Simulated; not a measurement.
The structure below was handed to an optimiser as a first guess. [GeH3O3]+ (intended: bonds 3 Ge–O, 3 H–O), torsions set: O1-Ge2-O3-H6 = 0 deg, O1-Ge2-O4-H7 = 60 deg.

```xyz
7

O     -1.0358    -0.8827    -0.4719
Ge     0.1926    -0.0069     0.1783
O     -0.0228     1.6336     0.3447
O      1.4952    -0.9330     0.5783
H     -1.8815    -0.4918    -0.7443
H     -0.7925     2.1696     0.1069
H      2.0448    -1.4886     0.0079
```
Charge +1, spin multiplicity 1.

Q: Where does a relaxation with PBE0/def2-TZVP, restricted as run take it?

A: After 7 energy evaluations the energy has fallen by 44.4 kJ/mol and the intended bonds are there. The end point (Cs): minimum. The set torsions now read 0, 0°.

Final geometry:
```xyz
7

O     -1.0482    -0.9885    -0.5692
Ge     0.1641     0.0248     0.0599
O      0.0907     1.6803     0.4099
O      1.6725    -0.6529     0.4019
H     -1.9188    -0.6197    -0.7759
H     -0.7361     2.1561     0.2484
H      1.7757    -1.5999     0.2248
```

Bonds are judged by distance (1.2 times the sum of covalent radii, 1.32 for bridging hydrogen, 1.5 where pieces are held stiffly; atoms across a flat four-ring of two O, N, S or halogen bridges, and doubly bridged s-block atoms, are not joined).
